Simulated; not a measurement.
A set of 12 reactions (ligand exchange), with CCSD(T)/CBS values in kJ/mol:

```csv
reaction,ΔE
`C=N[SiH2]C` + `CNC` → `C[SiH2]N(C)C` + `C=N`,-9.1
`OB[NH][AlH2]` + `CC(=N)S` → `CC(=N)SBO` + `[NH2][AlH2]`,35.7
`[BH2][Al]([SiH3])[O][SiH3]` + `[OH][Ga]([OH])[SH]` → `[OH][Ga]([SH])[O][SiH3]` + `[BH2][AlH][O][SiH3]`,-91.8
`C=C([SiH3])C[SiH3]` + `OB(O)Cl` → `OB(Cl)O[SiH3]` + `C=C(C)[SiH3]`,-94.2
`N[SiH](O)CBr` + NH₃ → `N[SiH](N)O` + `CBr`,-69.5
`[SiH3]C1N[SiH2]1` + `N=CCF` → `FC/C=N\[SiH3]` + `C1N[SiH2]1`,-17.6
`[F][Al]([Br])[Br]` + H₂S → `[SH][Al]([Br])[Br]` + H–F,59.5
`[AlH2][SiH]([SiH3])[SiH3]` + `F[SiH](F)S` → `F[SiH](F)S[SiH3]` + `[AlH2][SiH2][SiH3]`,-44.3
`N[SiH2][SeH]` + H–F → `N[SiH2]F` + H₂Se,-82.7
`O[SiH](Cl)Cl` + `[SH][GeH2][Cl]` → `O[SiH](Cl)[S][GeH2][Cl]` + HCl,30.6
`[F][Sn]([Cl])([Cl])[Cl]` + `CCNC` → `CC[N](C)[Sn]([Cl])([Cl])[Cl]` + H–F,22.1
`OCCN[SiH3]` + `[OH][GeH2][F]` → `[F][GeH2][O][SiH3]` + `NCCO`,-54.8
```

Calculated with an electronic-structure code (gas phase, PBE0-D4/def2-TZVP geometries, no zero-point term in ΔE). CCSD(T)/CBS is the MP2 limit (def2-TZVPP, def2-QZVPP) plus CCSD(T) − MP2 in def2-TZVPP, frozen cores. This one scheme is used for every species. DFT in def2-TZVPP. B3LYP here is the variant with VWN-RPA as its local correlation; programs differ in this. Elements past krypton have def2 core potentials. For Br, Ga, Ge, Se, Sn outer-core shells are correlated without core-valence functions, which leaves a few kJ/mol of doubt a bond. Scalar relativity is left out up to krypton. One conformer a species, not always the lowest.

(1) Give the mean, mean absolute and largest difference (level minus CCSD(T)/CBS, kJ/mol) for: PBE-D4, r2SCAN-D4, PBE0-D4, ωB97X-V, ωB97M-V, B2PLYP, PBE, r2SCAN, B3LYP, HF/def2-TZVPP, CCSD(T)/def2-TZVPP, MP2/def2-QZVPP, SCS-MP2/def2-QZVPP, HF/CBS(def2). (Estimate.)

The largest T1 diagnostic in the set is 0.014, for `CC(=N)SBO` (customary mark 0.02).

CCSD(T)/CBS is a level of theory with its own doubt, and the functionals carry their triple-zeta basis error, so these figures describe this set and don't rank the functionals.

Results:

(1) The program gave:
```csv
level,mean,mean absolute,largest
PBE-D4,7.0,9.5,28.5
r2SCAN-D4,2.8,4.7,18.4
PBE0-D4,4.6,6.5,18.4
ωB97X-V,1.7,4.0,18.7
ωB97M-V,0.9,4.2,14.6
B2PLYP,1.1,7.2,23.0
PBE,8.8,10.1,29.8
r2SCAN,3.3,5.7,23.7
B3LYP,3.9,10.4,39.9
HF/def2-TZVPP,-2.0,21.2,50.2
CCSD(T)/def2-TZVPP,0.1,1.4,-5.0
MP2/def2-QZVPP,-2.6,3.1,-10.0
SCS-MP2/def2-QZVPP,-2.4,5.0,-14.1
HF/CBS(def2),-2.0,23.0,54.9
```

Wall times of runs on species here (2 to 16 atoms): PBE-D4/def2-TZVPP single point (46 runs), 0.2 to 8.5 s each on 2 to 5 threads, plus one NVIDIA H100 GPU for 3 of the runs; B97M-V/def2-TZVPP single point (38 runs), 0.45 to 29 s each on 2 to 5 threads, plus one NVIDIA H100 GPU for 2 of the runs; MP2/def2-QZVPP single point (35 runs), 4.2 to 46 s each on 2 to 5 threads, plus one NVIDIA H100 GPU for 4 of the runs; PBE0-D4/def2-TZVP vibrational analysis (37 runs), 1.2 s to 4.9 min each on 2 to 5 threads, plus one NVIDIA H100 GPU for 2 of the runs. They ran on various AMD EPYC, Arm Neoverse and Intel Xeon processors (where recorded). Some hosts and some GPUs were shared with other jobs. The program was a development build.
